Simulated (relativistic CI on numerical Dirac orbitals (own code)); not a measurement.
## Calculated levels, At LXIX

Computed by Dirac-Coulomb-Breit CI, separate exchange-only KLI orbitals for each configuration, model QED (radiative potential, 1s self-energy scaled to tabulated hydrogen-like ionisation energies), unscaled Slater integrals (own radial code, finite nucleus).

CI space (outside the closed core [Ne]): 3s²3p⁵, 3s²3p⁴3d, 3s3p⁶, 3s3p⁵3d, 3s3p⁴3d², 3p⁶3d, 3s²3p³3d4p, 3s²3p⁴4s, 3s3p⁴3d4s, 3p⁶4s, 3s²3p⁴4p, 3p⁶4p, 3s²3p⁴4d, 3s²3p⁴4f, 3s3p⁵4s, 3p⁵3d4p, 3s3p⁵4p, 3s3p⁵4d, 3s3p⁵4f, 3s²3p⁴5s, 3s²3p⁴5p, 3s²3p³4s4p, 3s²3p⁴5d, 3s²3p⁴5f, 3s²3p⁴5g, 3s3p⁴4s², 3s3p⁵5s, 3s3p⁵5p, 3s²3p³3d², 3s²3p²3d³, 3s3p³3d³, 3s²3p²3d²4s, 3s²3p²3d²4p, 3s²3p²3d²4d, 3p⁵3d², 3p⁴3d³, 3p⁴3d²4s, 3p⁴3d²4p, 3p⁴3d²4d, 3s²3p³3d4s, 3s3p³3d²4s, 3s²3p²3d4s², 3s²3p²3d4s4p, 3s²3p²3d4s4d, 3p⁵3d4s, 3p⁴3d4s², 3p⁴3d4s4p, 3p⁴3d4s4d, 3s²3p³4s², 3s3p³3d4s², 3s²3p²4s²4p, 3s²3p²4s²4d, 3s²3p³4p², 3s²3p²3d4p², 3s3p³3d4p², 3s²3p²4s4p², 3s²3p²4p³, 3s²3p²4p²4d. Double excitations out of closed p, d and f shells are left out; levels of such configurations are missing from the list, as are those of other unlisted configurations, and high levels can miss mixing partners. These lack a partner that the ground configuration has and come out too high: 3s²3p⁴4f, 3s3p⁵4p, 3s3p⁵4d, 3s3p⁵4f, 3s²3p⁴5s.

The lowest level is 3s²3p⁵ ²P°3/2, with 99 % of that term; Hund's rules for 3s²3p⁵ give ²P° with J = 3/2, in agreement.

| No. | Configuration | Term | J | E (eV) | % | Next component (%) | jj configuration (%) |
| --- | --- | --- | --- | --- | --- | --- | --- |
| 1 | 3s²3p⁵ | ²P° | 3/2 | 0.00 | 99 | 1 3s²3p³3d² ²P° | 3p3/2^3 (99) |
| 2 | 3p⁴(3P)3d | ⁴D | 3/2 | 282.61 | 34 | 34 ²D | 3p3/2^2 3d3/2 (99) |
| 3 | 3p⁴(3P)3d | ⁴D | 5/2 | 290.75 | 34 | 26 ²F | 3p3/2^2 3d3/2 (98) |
| 4 | 3p⁴(3P)3d | ⁴P | 1/2 | 291.67 | 52 | 25 ²P | 3p3/2^2 3d3/2 (99) |
| 5 | 3p⁴(3P)3d | ²F | 7/2 | 293.59 | 37 | 29 ²G | 3p3/2^2 3d3/2 (100) |
| 6 | 3p⁴(1S)3d | ²D | 3/2 | 317.83 | 64 | 19 ⁴F | 3p3/2^2 3d3/2 (99) |
| 7 | 3p⁴(1D)3d | ²F | 7/2 | 434.97 | 48 | 42 ⁴D | 3p3/2^2 3d5/2 (99) |
| 8 | 3p⁴(3P)3d | ⁴F | 9/2 | 437.09 | 67 | 32 ²G | 3p3/2^2 3d5/2 (100) |
| 9 | 3p⁴(3P)3d | ²P | 1/2 | 447.43 | 61 | 22 ²S | 3p3/2^2 3d5/2 (99) |
| 10 | 3p⁴(1S)3d | ²D | 5/2 | 472.52 | 56 | 21 ⁴P | 3p3/2^2 3d5/2 (100) |
| 11 | 3p⁴(3P)3d | ²P | 3/2 | 480.63 | 43 | 33 ²D | 3p3/2^2 3d5/2 (98) |
| 12 | 3p⁴(3P)3d | ²D | 5/2 | 485.44 | 60 | 18 ⁴D | 3p3/2^2 3d5/2 (97) |
| 13 | 3p³(2P°)3d²(3F) | ⁴F° | 3/2 | 583.08 | 28 | 24 ²D° | 3p3/2 3d3/2^2 (99) |
| 14 | 3p³(2P°)3d²(3F) | ⁴F° | 5/2 | 591.09 | 23 | 23 ²F° | 3p3/2 3d3/2^2 (98) |
| 15 | 3p³(2P°)3d²(3F) | ⁴D° | 1/2 | 591.70 | 47 | 27 ²P° | 3p3/2 3d3/2^2 (99) |
| 16 | 3p³(2P°)3d²(3F) | ²G° | 7/2 | 592.60 | 25 | 21 ²F° | 3p3/2 3d3/2^2 (99) |
| 17 | 3p³(2P°)3d²(1S) | ²P° | 3/2 | 622.74 | 22 | 19 ²D° | 3p3/2 3d3/2^2 (98) |
| 18 | 3s²3p⁵ | ²P° | 1/2 | 684.76 | 99 | 1 3s²3p³3d² ²P° | 3p1/2 3p3/2^4 (99) |
| 19 | 3p³(2P°)3d²(3F) | ⁴G° | 9/2 | 731.97 | 33 | 17 ⁶F° | 3p3/2 3d3/2 3d5/2 (100) |
| 20 | 3s²3p³3d² | ²F° | 7/2 | 737.71 | 22 | 21 ⁴F° | 3p3/2 3d3/2 3d5/2 (99) |
| 21 | 3p³(2P°)3d²(3F) | ⁴D° | 3/2 | 750.53 | 34 | 18 ²D° | 3p3/2 3d3/2 3d5/2 (98) |
| 22 | 3p³(2D°)3d²(3P) | ⁴P° | 1/2 | 750.96 | 43 | 22 ²S° | 3p3/2 3d3/2 3d5/2 (99) |
| 23 | 3p³(2P°)3d²(3F) | ²F° | 5/2 | 751.44 | 26 | 18 ⁴D° | 3p3/2 3d3/2 3d5/2 (99) |
| 24 | 3p³(2P°)3d²(3P) | ⁴D° | 5/2 | 752.18 | 27 | 21 ⁴P° | 3p3/2 3d3/2 3d5/2 (99) |
| 25 | 3p³(2P°)3d²(1G) | ²H° | 11/2 | 753.33 | 40 | 33 ⁴G° | 3p3/2 3d3/2 3d5/2 (98) |
| 26 | 3s²3p³3d² | ²F° | 7/2 | 758.94 | 30 | 26 ²G° | 3p3/2 3d3/2 3d5/2 (99) |
| 27 | 3p³(2P°)3d²(3F) | ²G° | 7/2 | 773.51 | 23 | 20 ²F° | 3p3/2 3d3/2 3d5/2 (97) |
| 28 | 3p³(2P°)3d²(3P) | ²D° | 5/2 | 774.24 | 27 | 20 ⁴F° | 3p3/2 3d3/2 3d5/2 (97) |
| 29 | 3p³(2P°)3d²(3P) | ²P° | 3/2 | 778.43 | 24 | 16 ⁴P° | 3p3/2 3d3/2 3d5/2 (98) |
| 30 | 3p³(2P°)3d²(1G) | ²G° | 9/2 | 781.92 | 39 | 26 ²H° | 3p3/2 3d3/2 3d5/2 (99) |
| 31 | 3p³(2D°)3d²(3P) | ⁴F° | 3/2 | 788.99 | 25 | 24 ²D° | 3p3/2 3d3/2 3d5/2 (98) |
| 32 | 3p³(2P°)3d²(1G) | ²F° | 5/2 | 797.02 | 45 | 22 ²D° | 3p3/2 3d3/2 3d5/2 (99) |
| 33 | 3p³(2P°)3d²(3P) | ²P° | 1/2 | 800.07 | 47 | 36 ⁴D° | 3p3/2 3d3/2 3d5/2 (98) |
| 34 | 3p³(2P°)3d²(3F) | ⁴G° | 11/2 | 899.13 | 41 | 26 ²H° | 3p3/2 3d5/2^2 (98) |
| 35 | 3p²(3P)3d³(2D) | ⁴F | 3/2 | 902.98 | 33 | 24 ²D | 3p1/2^2 3d3/2^3 (99) |
| 36 | 3p³(2P°)3d²(1D) | ²D° | 5/2 | 908.31 | 29 | 22 ²F° | 3p3/2 3d5/2^2 (98) |
| 37 | 3p³(2P°)3d²(1D) | ²F° | 7/2 | 912.65 | 30 | 30 ⁴D° | 3p3/2 3d5/2^2 (99) |
| 38 | 3p³(2P°)3d²(3F) | ⁴F° | 9/2 | 916.25 | 41 | 26 ²G° | 3p3/2 3d5/2^2 (99) |
| 39 | 3s3p⁶ | ²S | 1/2 | 925.44 | 70 | 11 3s²3p⁴3d ²S | 3s (70) |
| 40 | 3p³(2P°)3d²(1D) | ²P° | 1/2 | 931.74 | 48 | 22 ⁴D° | 3p3/2 3d5/2^2 (98) |
| 41 | 3p³(2P°)3d²(3F) | ²F° | 7/2 | 950.72 | 32 | 23 ⁴D° | 3p3/2 3d5/2^2 (97) |
| 42 | 3p⁴(3P)3d | ⁴D | 1/2 | 953.98 | 77 | 13 ²P | 3p1/2 3p3/2^3 3d3/2 (93) |
| 43 | 3p³(2P°)3d²(3F) | ²D° | 5/2 | 954.30 | 29 | 21 ²F° | 3p3/2 3d5/2^2 (99) |
| 44 | 3p³(2P°)3d²(1S) | ²P° | 3/2 | 955.10 | 32 | 22 ²D° | 3p3/2 3d5/2^2 (99) |
| 45 | 3p⁴(3P)3d | ⁴F | 3/2 | 966.13 | 35 | 31 ⁴D | 3p1/2 3p3/2^3 3d3/2 (98) |
| 46 | 3p³(2P°)3d²(1S) | ²P° | 3/2 | 970.56 | 31 | 27 ²D° | 3p3/2 3d5/2^2 (97) |
| 47 | 3p⁴(3P)3d | ⁴F | 5/2 | 974.61 | 51 | 36 ²F | 3p1/2 3p3/2^3 3d3/2 (99) |
| 48 | 3p⁴(1D)3d | ²G | 7/2 | 975.82 | 59 | 25 ²F | 3p1/2 3p3/2^3 3d3/2 (99) |
| 49 | 3p⁴(3P)3d | ²D | 5/2 | 1013.98 | 43 | 32 ²F | 3p1/2 3p3/2^3 3d3/2 (99) |
| 50 | 3p⁴(1D)3d | ²P | 3/2 | 1018.14 | 38 | 30 ²D | 3p1/2 3p3/2^3 3d3/2 (98) |
| 51 | 3p⁴(1D)3d | ²P | 1/2 | 1029.32 | 32 | 23 ⁴P | 3p1/2 3p3/2^3 3d3/2 (77) |
| 52 | 3p²(1S)3d³(4F) | ⁴F | 5/2 | 1056.98 | 34 | 20 ⁶G | 3p1/2^2 3d3/2^2 3d5/2 (99) |
| 53 | 3p²(1S)3d³(4P) | ⁴P | 3/2 | 1064.77 | 19 | 17 ⁴F | 3p1/2^2 3d3/2^2 3d5/2 (99) |
| 54 | 3p²(1S)3d³(2H) | ²H | 9/2 | 1070.56 | 26 | 23 ²G | 3p1/2^2 3d3/2^2 3d5/2 (99) |
| 55 | 3p²(1S)3d³(2G) | ²G | 7/2 | 1071.33 | 25 | 17 ²F | 3p1/2^2 3d3/2^2 3d5/2 (98) |
| 56 | 3p²(1S)3d³(4P) | ⁴P | 1/2 | 1072.06 | 31 | 22 ²P | 3p1/2^2 3d3/2^2 3d5/2 (99) |
| 57 | 3p²(1S)3d³(2D) | ²D | 5/2 | 1105.01 | 24 | 19 ²F | 3p1/2^2 3d3/2^2 3d5/2 (98) |
| 58 | 3p⁴(3P)3d | ⁴D | 7/2 | 1110.35 | 45 | 38 ⁴F | 3p1/2 3p3/2^3 3d5/2 (99) |
| 59 | 3p⁴(3P)3d | ²P | 3/2 | 1122.04 | 49 | 21 ⁴P | 3p1/2 3p3/2^3 3d5/2 (99) |
| 60 | 3p⁴(1D)3d | ²G | 9/2 | 1125.69 | 67 | 32 ⁴F | 3p1/2 3p3/2^3 3d5/2 (99) |
| 61 | 3p⁴(3P)3d | ²F | 5/2 | 1126.81 | 46 | 19 ⁴P | 3p1/2 3p3/2^3 3d5/2 (99) |
| 62 | 3p⁴(1D)3d | ²D | 5/2 | 1134.88 | 52 | 31 ⁴P | 3p1/2 3p3/2^3 3d5/2 (99) |
| 63 | 3p⁴(1D)3d | ²F | 7/2 | 1144.57 | 74 | 15 ⁴F | 3p1/2 3p3/2^3 3d5/2 (99) |
| 64 | 3p⁴(3P)3d | ²D | 3/2 | 1172.77 | 63 | 18 ²P | 3p1/2 3p3/2^3 3d5/2 (97) |
| 65 | 3p⁴(3P)3d | ²P | 1/2 | 1182.02 | 61 | 33 ²S | 3p1/2 3p3/2^3 3d5/2 (95) |
| 66 | 3s3p⁵3d | ⁴P° | 1/2 | 1186.55 | 78 | 10 3s²3p³3d² ⁴P° | 3s 3p3/2^3 3d3/2 (86) |
| 67 | 3s3p⁵3d | ⁴P° | 3/2 | 1206.45 | 48 | 30 ⁴D° | 3s 3p3/2^3 3d3/2 (88) |
| 68 | 3s3p⁵3d | ²F° | 7/2 | 1213.10 | 41 | 39 ⁴F° | 3s 3p3/2^3 3d3/2 (86) |
| 69 | 3s3p⁵3d | ⁴D° | 5/2 | 1216.40 | 37 | 24 ⁴F° | 3s 3p3/2^3 3d3/2 (89) |
| 70 | 3p²(1S)3d³(4F) | ⁴F | 7/2 | 1222.37 | 24 | 12 ²G | 3p1/2^2 3d3/2 3d5/2^2 (98) |

Energies count from the lowest computed level; ° marks odd parity. Percentages are summed over parent terms; the parents shown are those of the largest component, closed shells are left out there. Filled j subshells are mostly left out of the jj labels.

The mean weight of the leading LS term, summed over parents, in these 70 levels is 43 %, and that of the leading jj configuration (from the same eigenvectors) 97 %, so jj coupling describes them better and the LS labels are nominal.

At this charge energies of transitions that change n are usually good to better than 1 %, and those within a shell (Δn = 0) to a few per cent.

LS names give the leading component of a level, which can be under half, so a name can repeat, a term be missing and a line seem to break the LS rules.

The run behind this needed 10 s of wall time on one thread of Intel Xeon 6975P-C (Granite Rapids). The host was shared with other jobs.
